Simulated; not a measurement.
Results of a calculation; reference values are marked as such.
All-electron atom: neutral neon in [Ne] (the NIST ground configuration). Code: a radial shooting solver on a logarithmic mesh with Libxc functionals. Model: non-relativistic Kohn-Sham, HCTH/407, spin-polarised, spherical densities, point nucleus.

Normalised radial functions P(r) = r R(r), r in bohr:

r	1s	2s	2p
0.01285	0.6857	0.1628	0.0045
0.01595	0.8252	0.1957	0.0068
0.01964	0.9794	0.2319	0.0101
0.02418	1.1526	0.2724	0.0149
0.03002	1.3500	0.3179	0.0223
0.03696	1.5517	0.3634	0.0327
0.0455	1.7557	0.4077	0.0476
0.05647	1.9557	0.4476	0.0696
0.06953	2.1181	0.4737	0.0992
0.0856	2.2286	0.4794	0.1395
0.1062	2.2629	0.4532	0.1956
0.1308	2.1973	0.3862	0.2656
0.161	2.0235	0.2692	0.3527
0.1999	1.7346	0.0900	0.4606
0.2461	1.3803	-0.1338	0.5776
0.303	0.9990	-0.3919	0.7000
0.376	0.6324	-0.6652	0.8197
0.463	0.3531	-0.8929	0.9110
0.57	0.1663	-1.0430	0.9609
0.7018	0.0636	-1.0852	0.9565
0.8711	0.0180	-1.0091	0.8917
1.072	0.0039	-0.8438	0.7800
1.32	0.0006	-0.6304	0.6361
1.639	0.0000	-0.4082	0.4744
2.018	0.0000	-0.2337	0.3296
2.484	0.0000	-0.1154	0.2112
3.083	0.0000	-0.0459	0.1192
3.796	0.0000	-0.0148	0.0587

1s: eigenvalue -828.89 eV, 0 radial nodes, <r> = 0.158 bohr, 90 % of the charge inside 0.283 bohr. 2s: eigenvalue -36.803 eV, 1 radial node at r = 0.218 bohr, <r> = 0.895 bohr, 90 % of the charge inside 1.44 bohr. 2p: eigenvalue -13.743 eV, 0 radial nodes, <r> = 0.975 bohr, 90 % of the charge inside 1.72 bohr.

The calculation behind this needed 0.13 s (wall time) on one thread (processor not recorded).
